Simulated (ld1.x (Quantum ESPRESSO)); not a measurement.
**Rn (Z = 86): variants of one TM potential**

Base potential:

* Element: Rn
* Generator: ld1.x (Quantum ESPRESSO) 7.5
* Type: norm-conserving Troullier–Martins (Kleinman–Bylander form)
* Functional: PBE
* Relativity: scalar-relativistic
* Frozen core: [Xe] 4f14
* Valence charge: 18
* Reference configuration: 5d10 6s2 6p5.5 (charge +0.5)
* Partial waves: 6s (bound): rc 1.60 bohr; 5d (bound): rc 1.25 bohr; 6p (bound): rc 1.90 bohr
* Local potential: the p channel
* Core correction: Bessel-smoothed model core inside 0.80 bohr

All-electron outer shells of the reference configuration (PBE, scalar-relativistic, ld1.x):

```json
{"shell": "5s", "level (eV)": "-206.20", "outermost node (bohr)": "0.42", "outermost maximum (bohr)": "0.72"}
{"shell": "5p", "level (eV)": "-132.33", "outermost node (bohr)": "0.45", "outermost maximum (bohr)": "0.81"}
{"shell": "5d", "level (eV)": "-50.80", "outermost node (bohr)": "0.48", "outermost maximum (bohr)": "0.94"}
{"shell": "6s", "level (eV)": "-26.21", "outermost node (bohr)": "0.90", "outermost maximum (bohr)": "1.64"}
{"shell": "6p", "level (eV)": "-11.72", "outermost node (bohr)": "1.04", "outermost maximum (bohr)": "2.06"}
```

Cutoffs, loose and tight: the cutoffs (Ry, on a coarse ladder) from which the occupation-weighted sum of valence levels, in a spherical-Bessel basis at the reference potential, stays within 10 and 1 mRy of its value at 400 Ry. They do not see the model core or the augmentation charge, which bear on the density cutoff. Test errors are all-electron minus pseudo excitation energies from the reference, over the configurations 5d10 6s2 6p6; 5d10 6s2 6p5; 5d10 6s2 6p4; 5d10 6s1 6p6; 5d9 6s2 6p6; 5d10 6s2 6p2; 5d10 6s2 6p3. A dash means not determined; rows that change the core or the reference have their own tests. The largest error is taken over the tests solved by every variant that gives reliable tests at all: 5d10 6s1 6p6; 5d10 6s2 6p2; 5d10 6s2 6p3; 5d10 6s2 6p5; 5d10 6s2 6p6; 5d9 6s2 6p6.

```csv
change,outcome,"cutoff, loose","cutoff, tight",bound ghosts,largest test error (meV)
base,generated,100 Ry,120 Ry,none,-305
core correction Bessel-smoothed model core inside 0.50 bohr,generated,100 Ry,120 Ry,none,-305
core correction Bessel-smoothed model core inside 0.60 bohr,generated,100 Ry,120 Ry,none,-305
core correction Bessel-smoothed model core inside 0.72 bohr,generated,100 Ry,120 Ry,none,-305
core correction Bessel-smoothed model core inside 0.90 bohr,generated,100 Ry,120 Ry,none,-305
core correction Bessel-smoothed model core inside 1.00 bohr,generated,100 Ry,120 Ry,none,-305
core correction Bessel-smoothed model core inside 1.14 bohr,generated,100 Ry,120 Ry,none,-305
core correction Bessel-smoothed model core inside 1.26 bohr,generated,100 Ry,120 Ry,none,-304
core correction Bessel-smoothed model core inside 1.36 bohr,generated,100 Ry,120 Ry,none,-301
core correction Bessel-smoothed model core inside 1.48 bohr,generated,100 Ry,120 Ry,none,-295
```

Question: What comes out with this change to the base: core correction none?

Answer: outcome: generated; cutoff, loose: 100 Ry; cutoff, tight: 120 Ry; bound ghosts: none; largest test error (meV): -249.

Time and hardware: 11 timed runs behind this took 1.7 to 1.8 s of wall time each (median 1.7 s), on one thread (processor not recorded).
